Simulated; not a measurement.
A nudged elastic band was laid between two geometries of CH3NO2Si (8 atoms, charge 0, multiplicity 1).

All numbers below come from an electronic-structure code, RKS PBE-D4/def2-SVP.

```
movable images  : 7
climbing image  : yes
spring          : 5.0 eV/Å²
optimiser       : quadratic models (default)
start path      : through a guess of the saddle point
force threshold : 0.05 eV/Å
iteration limit : 60
end points      : relaxed
```

Image 0:

```xyz
8
Properties=species:S:1:pos:R:3
O -0.793 0.964 1.813
C -0.242 0.220 0.858
N 1.002 -0.167 0.732
Si -0.007 -0.737 -0.639
O 0.156 -0.146 -2.188
H -0.062 1.183 2.443
H -0.368 -2.167 -0.811
H 0.405 0.793 -2.263
```

Image 8:

```xyz
8
Properties=species:S:1:pos:R:3
O -0.123 0.967 2.026
C 0.132 0.197 0.956
N 1.282 -0.311 0.612
Si 0.007 -0.713 -0.588
O 0.008 -0.079 -2.130
H -1.080 1.162 2.022
H -0.535 -2.088 -0.735
H 0.401 0.808 -2.219
```

Question: What changes between the two ends?

Answer: No bond is made or broken. The dihedral H6–O1–C2–N3 goes from 0 to -178°.

Question: Give the energies along the band, and the barrier.

Answer: The run converged. The highest image is number 4 of 0 to 8, 11.3 kcal/mol above the first end and 9.1 kcal/mol above the last; the last end lies 2.2 kcal/mol above the first. A vibrational analysis at the climbing image gives one clearly imaginary mode, 576i cm⁻¹: a first-order saddle point.

| image | path coordinate (Å) | energy (kcal/mol) | dihedral H6–O1–C2–N3 (°) |
| --- | --- | --- | --- |
| 0 | 0.00 | 0.0 | 0 |
| 1 | 0.29 | 0.8 | 8 |
| 2 | 0.57 | 3.9 | 28 |
| 3 | 0.86 | 8.9 | 59 |
| 4 | 1.14 | 11.3 | 93 |
| 5 | 1.44 | 9.2 | 124 |
| 6 | 1.73 | 5.3 | 150 |
| 7 | 2.02 | 2.8 | 171 |
| 8 | 2.31 | 2.2 | -178 |

Question: What is the geometry of the highest image?

Answer: 
```xyz
8
Properties=species:S:1:pos:R:3
O -0.521 0.685 2.087
C -0.063 0.067 0.971
N 1.126 -0.378 0.710
Si -0.045 -0.757 -0.630
O 0.101 -0.048 -2.135
H -0.446 1.652 1.980
H -0.427 -2.167 -0.907
H 0.368 0.889 -2.132
```

Question: What are the harmonic wavenumbers there?

Answer: 576i, 172, 243, 313, 360, 428, 566, 654, 726, 773, 873, 908, 1054, 1231, 1603, 2249, 3697, 3756 cm⁻¹.

The band took 9 iterations and about 3 core-minutes.

The run took 3 min on 1 thread of Intel(R) Xeon(R) Processor @ 2.70GHz, with other jobs on the host, peak memory 0.13 GiB.
